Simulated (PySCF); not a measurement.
C6H9NS2.
Geometry (GFN2-xTB, Å), atoms numbered from 1 in this order:
```
atom  x, y, z in Å
C1    -2.3916   -1.2159    0.0776
N2    -0.9655   -0.9945    0.0699
C3    -0.4483    0.2519   -0.1879
C4    -1.1034    1.4878    0.0736
C5    -0.3243    2.5655   -0.1891
S6     1.2310    2.1423   -0.7713
C7     0.8311    0.4481   -0.6540
S8     1.9591   -0.8127   -1.1086
C9     3.0011   -0.8532    0.3900
H10   -2.8507   -0.5996    0.8506
H11   -2.8660   -0.9847   -0.8845
H12   -2.5781   -2.2608    0.3179
H13   -0.4254   -1.7315   -0.3658
H14   -2.1082    1.5645    0.4456
H15   -0.5738    3.6013   -0.0708
H16    3.7190   -1.6542    0.2501
H17    2.3745   -1.0486    1.2548
H18    3.5107    0.1005    0.4901
```

Definitions: NICS(0) = −σiso at the ring centroid; NICS(1) = −σiso and NICS(1)zz = −σzz at ±1 Å along the ring normal z. Level: GIAO PBE0/pcSseg-1 (PySCF, non-relativistic, gas phase) on the GFN2-xTB geometry, one conformer.

Ring bond lengths (Å), with Mayer bond orders in brackets: C3–C4 1.423 (1.22), C4–C5 1.355 (1.58), C5–S6 1.714 (1.19), S6–C7 1.745 (1.08), C7–C3 1.376 (1.40).

**Question.** Give the NICS values of each ring in ppm.

**Answer.** 
```json
{"ring": "C3–C4–C5–S6–C7", "type": "5-membered ring with S; formal bonds all aromatic", "NICS(0)": "-12.2", "NICS(1), two faces": "-10.1 / -10.0", "NICS(1)zz, two faces": "-22.0 / -21.4", "rms pucker (Å)": "0.00", "centre to ring atoms, mean (Å)": "1.29"}
```

**Question.** What can be read from them?

**Answer.** 
- C3–C4–C5–S6–C7: mean NICS(1)zz -21.7 ppm, shielded, aromatic by this magnetic criterion (flat ring, no four-coordinate atom).

**Question.** And the bond-length index? Use HOMA with the parameters of Krygowski (1993).

**Answer.** 
- C3–C4–C5–S6–C7: HOMA 0.76; the largest term is that of S6–C7, α(R − Ropt)² = 0.43. The geometric and the magnetic index point the same way.

**Question.** What is the mean of the two in-plane components of NICS at the second NICS(1) probe listed for ring C3–C4–C5–S6–C7, 1 Å off the ring?

**Answer.** The isotropic value is a third of the trace: (3 × -10.0 − (-21.4))/2 = -4.3 ppm.

**Question.** List the ring angles and the Hirshfeld charges of the ring atoms.

**Answer.** 
- C3–C4–C5–S6–C7: C3 111.5° (+0.026 e), C4 113.0° (-0.087 e), C5 113.0° (-0.080 e), S6 90.5° (+0.081 e), C7 112.0° (-0.097 e); sum 540.0° against 540° for a flat convex ring.

On an Arm Neoverse V1 with one thread, on a shared host, this took 51 s wall (with the writing of density and orbital grids) and 1.0 GiB of memory at its peak. This is the whole shielding run at PBE0/pcSseg-1, SCF included.
